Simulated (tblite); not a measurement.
C3H14GeO2Si2.
Atom-mapped SMILES: `[CH3:1][O:2][C@@H:3]([CH3:4])[O:5][SiH2:6][SiH2:7][GeH3:8]` (hydrogens: H9, H10, H11 on C1; H12 on C3; H13, H14, H15 on C4; H16, H17 on Si6; H18, H19 on Si7; H20, H21, H22 on Ge8)

Computed with GFN2-xTB (tblite), gas phase: L-BFGS steps from a force-field or distance-geometry start until the largest atomic force falls under 0.01 eV/Å.

Step 89: E = -738.2171 eV
```
atom  x, y, z in Å  |  force x, y, z in eV/Å
C1     -1.3760    1.7272   -0.1214   -0.042   0.081  -0.002
O2     -0.6326    0.5667    0.1662   -0.035   0.064   0.005
C3     -1.4257   -0.5781    0.4056    0.025   0.010  -0.001
C4     -1.9294   -1.2146   -0.8879    0.020  -0.009  -0.014
O5     -0.6890   -1.4932    1.1084   -0.015  -0.015   0.004
Si6     0.7179   -1.2490    1.9060   -0.041  -0.047   0.072
Si7     2.4508   -0.6969    0.4942    0.020   0.062  -0.041
Ge8     2.0769    1.1513   -0.8945   -0.049   0.005   0.057
H9     -1.9394    1.6251   -1.0582    0.071   0.025   0.119
H10    -0.6542    2.5368   -0.2256   -0.049  -0.077   0.004
H11    -2.0739    1.9565    0.6966    0.062  -0.030  -0.083
H12    -2.2914   -0.2725    1.0293    0.007  -0.007   0.008
H13    -2.5046   -2.1005   -0.6382    0.012  -0.030  -0.022
H14    -1.0751   -1.4956   -1.4994   -0.006  -0.008   0.004
H15    -2.5588   -0.5233   -1.4414   -0.002  -0.007   0.010
H16     0.7736   -2.5878    2.4979    0.011   0.040  -0.030
H17     0.5230   -0.2776    2.9946   -0.020   0.030  -0.003
H18     2.8690   -1.8275   -0.3511    0.015  -0.003  -0.038
H19     3.6609   -0.3597    1.2637   -0.007  -0.049   0.015
H20     1.6899    2.3996   -0.1430   -0.006  -0.010  -0.034
H21     1.0767    1.0916   -2.0111   -0.027  -0.016  -0.024
H22     3.3010    1.6411   -1.6313    0.056  -0.008  -0.007
```

Step 90: E = -738.2182 eV
```
atom  x, y, z in Å  |  force x, y, z in eV/Å
C1     -1.3752    1.7271   -0.1226   -0.018   0.034   0.011
O2     -0.6322    0.5659    0.1618   -0.011   0.038   0.007
C3     -1.4248   -0.5787    0.4040    0.011   0.008   0.001
C4     -1.9340   -1.2152   -0.8875    0.017  -0.011  -0.009
O5     -0.6870   -1.4949    1.1046   -0.015  -0.009   0.003
Si6     0.7176   -1.2501    1.9064   -0.032  -0.031   0.055
Si7     2.4511   -0.6945    0.4953    0.019   0.043  -0.031
Ge8     2.0766    1.1531   -0.8924   -0.029   0.001   0.039
H9     -1.9464    1.6239   -1.0513    0.028   0.012   0.042
H10    -0.6537    2.5322   -0.2362    0.008  -0.014  -0.003
H11    -2.0629    1.9611    0.6989    0.008  -0.017  -0.017
H12    -2.2880   -0.2719    1.0302    0.002  -0.007   0.014
H13    -2.5075   -2.1019   -0.6355    0.013  -0.019  -0.022
H14    -1.0825   -1.4959   -1.5019    0.008  -0.014  -0.006
H15    -2.5653   -0.5240   -1.4389   -0.005  -0.009   0.015
H16     0.7766   -2.5890    2.4961    0.007   0.031  -0.025
H17     0.5186   -0.2791    2.9951   -0.018   0.025  -0.007
H18     2.8745   -1.8228   -0.3517    0.006   0.003  -0.031
H19     3.6600   -0.3599    1.2680   -0.006  -0.043   0.015
H20     1.6873    2.4023   -0.1457   -0.009   0.002  -0.024
H21     1.0808    1.0914   -2.0130   -0.023  -0.015  -0.024
H22     3.3061    1.6404   -1.6243    0.039  -0.010  -0.004
```

**Question.** Estimate the geometry and energy of step 91. (The exact step hangs on the optimiser's Hessian estimate; all steps are aligned on step 90, rigid shifts and turns removed.)

**Answer.** E = -738.2192 eV, largest force 0.040 eV/Å
```
atom  x, y, z in Å  |  force x, y, z in eV/Å
C1     -1.3774    1.7290   -0.1209    0.005   0.013   0.019
O2     -0.6340    0.5694    0.1677   -0.005   0.008   0.006
C3     -1.4246   -0.5774    0.4050   -0.007   0.004   0.001
C4     -1.9294   -1.2145   -0.8887    0.024  -0.009  -0.003
O5     -0.6881   -1.4932    1.1082   -0.017   0.002   0.003
Si6     0.7173   -1.2492    1.9098   -0.022  -0.004   0.028
Si7     2.4482   -0.6966    0.4915    0.018   0.015  -0.015
Ge8     2.0718    1.1513   -0.8933   -0.006  -0.002   0.009
H9     -1.9376    1.6277   -1.0549    0.011   0.010   0.011
H10    -0.6554    2.5338   -0.2229    0.026   0.025  -0.015
H11    -2.0731    1.9594    0.6932   -0.017  -0.013   0.014
H12    -2.2914   -0.2725    1.0273    0.004  -0.011   0.020
H13    -2.5022   -2.1026   -0.6383    0.015  -0.002  -0.026
H14    -1.0754   -1.4946   -1.4995    0.020  -0.020  -0.013
H15    -2.5582   -0.5243   -1.4448   -0.004  -0.016   0.033
H16     0.7801   -2.5868    2.4997   -0.001   0.018  -0.019
H17     0.5215   -0.2759    2.9981   -0.019   0.014  -0.017
H18     2.8738   -1.8252   -0.3559   -0.008   0.016  -0.022
H19     3.6586   -0.3653    1.2631   -0.005  -0.037   0.014
H20     1.6873    2.4004   -0.1469   -0.013   0.017  -0.014
H21     1.0730    1.0920   -2.0122   -0.013  -0.014  -0.020
H22     3.3050    1.6344   -1.6261    0.011  -0.016   0.004
```

The energy changes by -0.0009 eV. The first-order estimate −F·Δx gives -0.0013 eV and the mean of the old and new forces, exact on a quadratic surface, -0.0009 eV. The step makes an angle of 77° with the force vector and moves no atom by more than 0.013 Å.

What follows is the cost of the whole relaxation. The run took 3.5 s of wall time on an Arm Neoverse N1 with one thread, no GPU, shared host with 64 logical CPUs at a one-minute load of 54.
